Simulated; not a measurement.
System: ReF2 (charge 0, sextet). SMILES: [F][Re][F]
Coordinates optimised at B3LYP-D3(BJ)/def2-TZVP:
```
Re
F 1 1.9296
F 1 1.9296 2 180.00
```
Charge 0, spin multiplicity 6.

Wanted: vertical electron affinity (to the quintet state of charge -1; a negative value means that the extra electron is unbound and the number depends on the basis; each state is the SCF solution reached for its spin; the UHF <S^2> is 6.15 for the quintet (pure: 6.00)), in eV. Frozen core in correlated methods unless marked; unrestricted references for open shells; no spin-orbit coupling. The frozen core is the preceding noble-gas configuration, with the filled d and f shells of earlier blocks. In def2 rows, elements after Kr have scalar-relativistic effective core potentials. Anions need diffuse functions: plain sets have none, and the def2-D sets add few, on some elements no p functions. 

```csv
level,program,vertical electron affinity (eV)
SVWN5/def2-TZVPD,unnamed code,2.20
PBE/def2-TZVPD,unnamed code,1.77
r2SCAN/def2-TZVPD,unnamed code,1.49
B3LYP/def2-TZVPD,unnamed code,?
PBE0/def2-TZVPD,unnamed code,1.63
BHLYP/def2-TZVPD,unnamed code,1.77
CAM-B3LYP/def2-TZVPD,unnamed code,?
wB97M-V/def2-TZVPD,unnamed code,1.94
wB97X-V/def2-TZVPD,unnamed code,1.90
wB97X/def2-TZVPD,unnamed code,2.38
CCSD/def2-SVPD,unnamed code,?
CCSD/def2-TZVPPD,unnamed code,1.60
CCSD(T)/def2-SVPD,unnamed code,?
CCSD(T)/def2-TZVPPD,unnamed code,1.70
```

### Question
Complete the blanks.

### Answer

- B3LYP/def2-TZVPD, vertical electron affinity (eV): 2.03
- CAM-B3LYP/def2-TZVPD, vertical electron affinity (eV): 1.99
- CCSD/def2-SVPD, vertical electron affinity (eV): 1.54
- CCSD(T)/def2-SVPD, vertical electron affinity (eV): 1.61
